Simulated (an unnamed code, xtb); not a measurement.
Final energies of C5H10Si (drawn as C#C[Si](C)(C)C), multiplicity 1 in kcal/mol relative to the start "every atom displaced at random, sigma 0.10 A", each level at its own relaxed geometry (xtb for GFN2-xTB, else the unnamed code in def2-TZVP; the unnamed code runs restricted). An optimiser finds the nearest stationary point, so a lower structure may exist.

The structure taken as zero, at PBE0/def2-TZVP:

```xyz
16

C     -1.2195    -1.0491    -0.9907
Si    -0.0532     0.0236     0.0030
C      0.0322     1.7503    -0.7108
C     -0.5654     0.0726     1.8013
C      1.6298    -0.7194    -0.0928
C      2.7329    -1.2064    -0.1555
H     -2.2357    -0.6459    -0.9598
H     -1.2469    -2.0675    -0.5959
H     -0.9077    -1.1021    -2.0365
H     -0.9496     2.2310    -0.6769
H      0.3625     1.7275    -1.7519
H      0.7334     2.3719    -0.1490
H      0.1318     0.6727     2.3906
H     -1.5624     0.5097     1.9069
H     -0.5890    -0.9324     2.2291
H      3.7068    -1.6363    -0.2109
```
Charge 0, spin multiplicity 1.

```json
[
 {"start": "every atom displaced at random, sigma 0.10 A", "ends at PBE0 as": "same bonds (C3v)", "GFN2-xTB": "0.0", "PBE": "0.0", "PBE0": "0.0"},
 {"start": "positions of C1 and Si2 exchanged", "ends at PBE0 as": "C#CC(C)(C)[SiH3] (Cs)", "GFN2-xTB": "-15.2", "PBE": "37.0", "PBE0": "…"}
]
```

Question: Estimate the withheld PBE0 energies.

Answer: 
- positions of C1 and Si2 exchanged, PBE0: 37.3
